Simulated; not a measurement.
The gradient vanishes at this geometry of [SiBr2]+.

```xyz
3

Si     0.0044    -0.0069     0.6713
Br     1.0232    -1.5683    -0.3586
Br    -1.0276     1.5753    -0.3127
```
Charge +1, spin multiplicity 2.

Q: A frequency calculation with r2SCAN/def2-TZVP, unrestricted follows. What does it show?

A: Minimum. Vibrational wavenumbers (cm⁻¹): 122, 396, 574. No other multiplicity that converged ends lower. At this point <S²> = 0.76.
